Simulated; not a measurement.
Reaction (cleavage of the B–B bond): `BB1CO1` + NH₃ → `NB1CO1` + BH₃

Isolated molecules relaxed with PBE0-D4/def2-TZVP; ΔE leaves out vibrations. CBS: MP2 limit from def2 TZ/QZ plus the TZ coupled-cluster correction, frozen cores. This one scheme is used for every species. One conformer a species, not always the lowest.

```tsv
species	MP2/def2-SVP energy (Eh)
`BB1CO1`	-164.73158
NH₃	-56.33509
`NB1CO1`	-194.64848
BH₃	-26.46278
```

**Question.** Work out ΔE.

**Answer.** ΔE = (-194.64848) + (-26.46278) − (-164.73158) − (-56.33509) = -0.04459 Eh = -1.21 eV. CCSD(T)/CBS gives -0.98 eV.

Largest T1 diagnostic among the species: 0.016.

From BLYP to BHLYP (50 % exact exchange), in def2-TZVPP and without D4, ΔE moves by −0.17 eV. Leaving LDA and LC-ωPBE aside and taking each functional with its dispersion term where it has one, the values, not all of them listed here, spread over 0.24 eV, from BHLYP-D4 to PBE-D4. LDA lies −0.07 eV from PBE without D4.

Wall-clock times of runs on species here: PBE0-D4/def2-TZVP vibrational analysis (4 runs), 3.5 to 77 s each. They ran on 2 threads of AMD EPYC 7R13 or Arm Neoverse V1 (where recorded). Some shared hosts; development build.
